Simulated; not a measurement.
Ideal-gas functions of C$_{2}$H$_{5}$GaO, SMILES `C[C](=O)[GaH2]` at 400 K and 1 bar, from a frequency run at PBE0-D4/def2-TZVP.

Molar mass 114.78 g/mol, point group Cs (symmetry number 1), electronic degeneracy 1, moments of inertia 46.19, 186.065, 221.519 u Å². Harmonic wavenumbers (cm⁻¹, unscaled): 80, 137, 170, 302, 311, 526, 562, 602, 730, 945, 975, 1175, 1365, 1442, 1450, 1723, 1980, 1987, 3037, 3114, 3141.

Use S(trans) = R[1.5 ln M + 2.5 ln T − 1.1517]; rotational temperatures θ = 24.2544 K / I; S(rot) = R[ln(√π/σ · √(T³/θAθBθC)) + 1.5]; for each mode x = 1.438777 ν̃/T, S = R[x/(eˣ − 1) − ln(1 − e⁻ˣ)] and H = RT x/(eˣ − 1); 1 cm⁻¹ = 0.0119627 kJ/mol; R = 8.31446 J/(mol·K).

Task: By hand: the entropy, in J/(mol·K).

Result: Translation 174.1. Rotation: θ = 0.5251, 0.1304, 0.1095 K, giving 112.3. Vibration, mode by mode: 18.70, 14.28, 12.53, 8.02, 7.80, 4.15, 3.75, 3.35, 2.33, 1.26, 1.15, 0.64, 0.36, 0.29, 0.28, 0.12, 0.05, 0.05, 0.00, 0.00, 0.00, in all 79.1. Electronic 0.0. Sum 365.5 J/(mol·K).

Task: By hand: H − E and G − E in kJ/mol, counted from the electronic energy.

Result: Zero-point energy ½ × 25754 × 0.0119627 = 154.0; thermal vibration 16.6; translation, rotation and pV give 4 RT = 13.3. H − E = 183.9 kJ/mol, and G − E = 183.9 − 400 × 365.5/1000 = 37.7 kJ/mol.

Vibration gives 22 % of the entropy, 33.0 J/(mol·K) of it from the modes under 150 cm⁻¹: soft modes count most, and the harmonic formula is weakest for them.

Wall times of runs on this molecule (9 atoms): PBE0-D4/def2-TZVP relaxation, 1.7 min; PBE0-D4/def2-TZVP vibrational analysis, 2.6 min. They ran on 2 threads of Arm Neoverse V2. The hosts were shared, and the program was a development build.
